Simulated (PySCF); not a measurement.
# ³¹P chemical shifts

- GFN2-xTB structure
- shielding tensors at PBE0/pcSseg-1 (GIAO)
- code: PySCF
- rapidly exchanging positions averaged, relativity neglected, in vacuum, a single conformation

Shieldings were converted by a linear fit to measured shifts: ³¹P: δ = 270.09 − 0.828σ (rms 18.1 ppm, 64 shifts vs H3PO4, solution or neat liquid). Occasional misses reach two or three times the rms, and more in compound classes unlike the fitted ones.

Task: Give the ³¹P shifts of `CC=C=PCC(C)C`.

Result: 
| compound | environment | δ (ppm) |
| --- | --- | --- |
| CC=C=PCC(C)C | phosphorus bonded to 2 C | 67.8 |

Task: Order these by ³¹P shift, lowest first.
A. C/C=C/P=C/C(C)C
B. Cc1cc(C(F)(F)F)ncp1
C. CC=C=PC(C)(C)C
D. C[Si@@]([SiH3])(P)O[SiH2]O
E. CC(C)P1CC=CC1
F. CO[Si@H](O[SiH3])[SiH2]P

Result: F (-254.6 ppm, phosphorus bonded to Si, 2 H), D (-212.7 ppm, phosphorus bonded to Si, 2 H), E (-9.1 ppm, phosphorus bonded to 3 C, in a 5-membered ring), C (100.2 ppm, phosphorus bonded to 2 C), B (198.1 ppm, phosphorus bonded to 2 C, in a 6-membered ring), A (214.1 ppm, phosphorus bonded to 2 C).

Timing: 7 timed runs behind this (PBE0/pcSseg-1 NMR shielding; inputs of 16 to 21 atoms) took 28 s to 2.3 min of wall time each (median 66 s), on one thread of various Arm Neoverse and Intel Xeon processors (where recorded). Some hosts were shared with other jobs, which can slow a run.
